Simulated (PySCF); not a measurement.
Isomers C5H8N2O2Si:

A. SMILES CO[Si@H](C=O)/N=C(/C)C#N
B. SMILES COC(=O)c1cncn1[SiH3]
C. SMILES C=CCc1nc(O[SiH3])no1

Spectrum 1. $^{13}$C{$^{1}$H} NMR (computed): δ 184.4 (C), 177.6 (C), 141.0 (CH), 126.7 (CH2), 38.3 (CH2).

Spectrum 2. $^{13}$C{$^{1}$H} NMR (computed): δ 249.7 (CH), 161.3 (C), 117.5 (C), 53.7 (CH3), 36.3 (CH3).

Spectrum 3. $^{13}$C{$^{1}$H} NMR (computed): δ 173.0 (C), 149.9 (CH), 144.0 (CH), 130.9 (C), 54.6 (CH3).

- shielding tensors at PBE0/pcSseg-1 (GIAO)
- geometry from GFN2-xTB
- run in PySCF
- one averaged value for each set of equivalent atoms, non-relativistic Hamiltonian, no solvent model, a single conformation

Scale: TMS for $^{13}$C (reference shieldings calculated alike). Shifts are as computed. Against solution values, carbons near 30 ppm lie about +3 ppm off and those near 130 ppm about +5 ppm. Of 1309 compounds with measured shifts, 239 miss one by over three times the rms of a fit or turn the order of signals round; such compounds aren't used in these exercises.

**Question.** Match each spectrum to its structure.

**Answer.** 1–C, 2–A, 3–B.

- Spectrum 1 (C): 5 $^{13}$C signals; δC 177.6 is an aromatic carbon bearing oxygen; δC 141.0 is an alkene CH.
- Spectrum 2 (A): 5 $^{13}$C signals; δC 117.5 is a nitrile carbon; δC 53.7 is a methyl carbon bonded to O.
- Spectrum 3 (B): 5 $^{13}$C signals; δC 173.0 is an ester carbonyl carbon; δC 144.0 is an aromatic CH next to a ring nitrogen.

Run times: 3 timed runs behind this (PBE0/pcSseg-1 NMR shielding; inputs of 18 atoms) needed 44 s to 2.3 min of wall time each, on one thread of various Arm Neoverse and Intel Xeon processors. The hosts were shared with other jobs, which can slow a run.
